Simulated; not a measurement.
```yaml
crystal:
  periodic: [false, false, false]
  atoms:
    - {symbol: Ag, position_ang: [-1.406036, -0.571736, 0.126718]}
    - {symbol: Ge, position_ang: [0.262506, 1.289063, -0.426894]}
    - {symbol: Ge, position_ang: [1.143529, -0.717326, 0.300177]}
basis:
  gaussian: {orbitals: def2-SVP}
magnetization: {spin_polarized: true, initial_magnetization: 1}
hamiltonian: {xc: {name: B97M-V}}
smearing: {width: 0.1}
output: {forces: true}
```

```sh
$ dft run in.yaml --threads 4 --pin off --events-out ev --progress --plain --max-ram 3916MiB
```

**Question.** Predict how the program answers.

**Answer.** The program refused the input. The input holds a key that doesn't belong there.
```
Error: YAML parse error: error: line 11 column 1: unknown field `smearing`, expected one of crystal, accuracy, basis, kpoints, hamiltonian, magnetization, projection, total_charge, correlation, batch, efield, external_charges, scf, relax, neb, saddle, md, ramp, phonons, dielectric, real_time, elastic, magnetic_configurations, gw, evaluate, workflow, output, checkpoint, execution
 9 | magnetization: {spin_polarized: true, initial_magnetization: 1}
10 | hamiltonian: {xc: {name: B97M-V}}
11 | smearing: {width: 0.1}
12 | output: {forces: true}
```

Time and hardware: the run behind this (3 atoms in its input) lasted 0.05 s of wall time on 4 threads of Arm Neoverse V2. The host was shared, and the program was a development build.
